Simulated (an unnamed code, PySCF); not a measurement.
methoxysilylmethanol (C2H8O2Si), SMILES CO[SiH2]CO.

Geometry: PBE0-D3(BJ)/def2-SVP. Other conformers were not sampled.

Vertical ionisation energy (IE) and electron affinity (EA) in eV. Rows of orbital energies are one-electron estimates. Where ΔSCF, EOM or ADC give a negative EA the extra electron is unbound and the value depends on the basis.

```csv
level,IE,EA
"−ε(HOMO), −ε(LUMO), PBE0/def2-TZVP (PySCF)",7.50,-0.21
"−ε(HOMO), −ε(LUMO), PBE/def2-TZVP (PySCF)",6.00,0.69
"ΔSCF, PBE0/def2-TZVPD (unnamed code), final states of multiplicity 2 and 2",9.70,-0.99
"ΔSCF, PBE/def2-TZVPD (unnamed code), final states of multiplicity 2 and 2",9.17,-0.78
```

Problem. What vertical singlet–triplet gap does ΔSCF give with PBE0/def2-TZVPD (unnamed code) and with PBE/def2-TZVPD (unnamed code)? (The exact figures need the calculation; the answer reports its results.)

Solution. 5.71 and 5.23 eV (triplet above singlet where positive).
